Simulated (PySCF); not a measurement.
Spinor energies of Bk⁸⁰⁺ (berkelium, charge +80)

Start: [Ne] 3s2 3p5; 3p1/2 filled at m_j = +1/2; 3p3/2 filled at m_j = -3/2, -1/2, +1/2, +3/2. Calculated with PySCF 2.14 in an even-tempered Gaussian basis (17 s from 33 bohr⁻², ratio 2.4; 15 p from 43 bohr⁻², ratio 2.4; 4 d from 150 bohr⁻², ratio 2.6; 4 f from 220 bohr⁻², ratio 2.6): generalised Hartree-Fock with the X2C-1e Hamiltonian and a Gaussian nucleus; one run each with spin-orbit coupling (SO) screened by Boettger's factors, then bare. This is a chosen level, not necessarily the ground level.

| spinor shell | electrons | ε, screened SO (eV) | ε, bare SO (eV) | weight of nominal j (bare SO) | rms radius, bare SO (bohr) |
| --- | --- | --- | --- | --- | --- |
| 1s1/2 | 2 | -139815.1 | -139810.9 | 1.000 | 0.0140 |
| 2s1/2 | 2 | -32641.9 | -32640.9 | 1.000 | 0.0564 |
| 2p1/2 | 2 | -31816.1 | -31927.3 | 1.000 | 0.0468 |
| 2p3/2 | 4 | -26748.8 | -26724.2 | 1.000 | 0.0569 |
| 3s1/2 | 2 | -12895.7 | -12895.5 | 1.000 | 0.138 |
| 3p1/2 | 1 | -12588.3 | -12617.2 | 1.000 | 0.129 |
| 3p3/2 | 4 | -11213.5 | -11206.8 | 1.000 | 0.146 |

```csv
quantity,screened SO,bare SO
E (hartree),-23770.07772,-23774.89617
M_J,1/2,1/2
⟨J²⟩,0.750,0.750
⟨L²⟩,2.143,2.151
⟨S²⟩,0.893,0.900
```

Each row is a mean over spinors that exchange with the open shell spreads, by up to 34.983 eV (2p1/2).

Breit and QED terms are absent; they matter most for the inner s and p1/2 levels.

Densities and radii are taken from the X2C orbitals without a picture-change correction, which distorts them close to the nucleus.
